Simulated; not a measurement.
`CS[SiH2]O[SiH3]` → `CS[Si]O[SiH3]` + H₂  (silylene formation by 1,1-elimination)

Program: an electronic-structure code. Geometries: PBE0-D4/def2-TZVP. ΔE: electronic, gas phase. CCSD(T)/CBS adds triple-zeta CCSD(T) − MP2 to the extrapolated MP2 energy (def2 sets, frozen cores). This one scheme is used for every species. Each species was taken in one conformer, which may not be the lowest.

`CS[SiH2]O[SiH3]`:

```xyz
13

C     0.413    1.566    1.476
S     0.545    1.802   -0.322
Si   -1.049    0.564   -0.964
O    -0.767   -1.024   -0.683
Si    0.499   -2.066   -0.616
H     1.121    2.254    1.937
H    -0.591    1.804    1.827
H     0.676    0.548    1.759
H    -1.179    0.820   -2.418
H    -2.290    0.903   -0.228
H     1.368   -1.742    0.546
H     1.307   -1.997   -1.861
H    -0.053   -3.432   -0.453
```

`CS[Si]O[SiH3]`:

Z-matrix (Å, degrees):
```
C
S 1 1.812
H 1 1.089 2 108.7
H 1 1.088 2 110.3 3 -120.5
H 1 1.089 2 108.6 3 119.0
Si 2 2.139 1 108.5 3 119.6
O 6 1.654 2 101.9 1 -0.0
Si 7 1.647 6 140.1 2 -179.8
H 8 1.483 7 108.6 6 119.5
H 8 1.483 7 108.6 6 -121.2
H 8 1.486 7 110.4 6 -0.9
```

H₂:

Cartesian coordinates in Å:
```
H -0.061 -0.089 -0.357
H 0.061 0.089 0.357
```

```
          species  MP2/CBS(def2) energy (Eh)
`CS[SiH2]O[SiH3]`                -1093.98519
  `CS[Si]O[SiH3]`                -1092.75223
               H₂                   -1.16771
```

Q: Work out ΔE.

A: ΔE = (-1092.75223) + (-1.16771) − (-1093.98519) = 0.06525 Eh = +171.3 kJ/mol. CCSD(T)/CBS gives +162.9 kJ/mol.

Largest T1 diagnostic among the species: 0.014.

From PBE to PBE0 (25 % exact exchange), in def2-TZVPP and without D4, ΔE moves by +22.1 kJ/mol. In def2-TZVPP, CCSD(T) changes the Hartree–Fock value by −22.8 kJ/mol (the triples alone add −5.8 kJ/mol) and MP2 changes it by −14.4 kJ/mol. The D4 term adds +5.9 kJ/mol with B3LYP and +3.4 kJ/mol with PBE0; it sums over pairs of atoms, weighted by their polarisabilities, and B3LYP, whose exchange is more repulsive, gets the larger term.

B3LYP here is the variant with VWN-RPA as its local correlation; programs differ in this.

Wall times of runs on species here (2 to 13 atoms): PBE0-D4/def2-TZVPP single point (3 runs), 0.05 to 4.9 s each; PBE0-D4/def2-TZVP relaxation (3 runs), 0.15 s to 3.6 min each; PBE0-D4/def2-TZVP vibrational analysis (2 runs), 0.15 s to 2.1 min each; CCSD(T)/def2-TZVPP single point (3 runs), 0.1 s to 5.3 min each. They ran on 2 to 4 threads of Arm Neoverse V1 or Intel Xeon Platinum 8488C (where recorded). Some hosts were shared with other jobs. The program was a development build.
